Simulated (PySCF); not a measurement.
Ga(H)(Cl)2(NH3) (Cl2GaH4N), SMILES N.[Cl][GaH][Cl] (of its parts, which are bonded in the computed structure), neutral, multiplicity 1.

Geometry: PBE0-D3(BJ)/def2-SVP. The structure was generated by enumeration; whether it is a known compound was not checked.

Method: TDA-PBE/def2-SVPD (PySCF).

Vertical excitations. Gas-phase values at a fixed geometry. State labels are in the subgroup Cs.

```tsv
state	symmetry	energy (eV)	λ (nm)	f	main pairs
S1	A"	5.68	218	0.008	HOMO−1→LUMO 100 %
S2	A'	5.72	217	0.018	HOMO→LUMO 97 %
S3	A"	5.94	209	0.001	HOMO−2→LUMO 97 %
S4	A'	6.13	202	0.098	HOMO−3→LUMO 96 %
S5	A"	6.41	193	0.024	HOMO−1→LUMO+1 82 %, HOMO−2→LUMO+1 14 %
S6	A'	6.47	192	0.079	HOMO→LUMO+1 92 %
S7	A"	6.57	189	0.018	HOMO−2→LUMO+1 84 %
S8	A'	6.67	186	0.016	HOMO−3→LUMO+1 99 %
S9	A'	7.07	175	0.001	HOMO−4→LUMO 94 %
S10	A"	7.17	173	0.005	HOMO−1→LUMO+3 97 %
T1	A'	5.60	221	0	HOMO→LUMO 99 %
T2	A"	5.63	220	0	HOMO−1→LUMO 100 %
T3	A"	5.83	213	0	HOMO−2→LUMO 100 %
T4	A'	5.94	209	0	HOMO−3→LUMO 93 %
```
Triplets are in the Tamm–Dancoff approximation.
